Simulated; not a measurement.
Au(NCMe)(SH) (C2H4AuNS). Charge 0, multiplicity 1. Geometry PBE-D4/def2-SVP, basis def2-TZVP.

```
run  HOMO (eV)  LUMO (eV)
  A      -6.59       0.04
  B      -8.02       2.16
  C      -6.90       0.07
  D      -4.70      -1.91
  E      -4.88      -2.13
  F      -5.69      -0.98
```

In the def2 sets Au takes a core potential; there is no spin–orbit coupling.

The runs used BHLYP, CAM-B3LYP, HF, LDA (SPW92), PBE, PBE0. Estimate which is which.

A BHLYP (50 % exact exchange); B HF (100 % exact exchange); C CAM-B3LYP (range-separated); D PBE (0 % exact exchange); E LDA (SPW92) (0 % exact exchange); F PBE0 (25 % exact exchange). Exact exchange lowers occupied and raises empty levels; among semilocal functionals meta-GGAs tend to open the gap a little, and such runs are hard to tell apart. The gap grows from 2.75 eV (LDA (SPW92)) to 10.18 eV (HF).

Run times: 6 timed runs behind this (inputs of 9 atoms) took 0.75 to 1.8 s of wall time each (median 1.4 s), on 4 threads of Intel Xeon Platinum 8581C. For example: PBE-D4/def2-TZVP single point, 1.1 s. The hosts were shared, and the program was a development build.
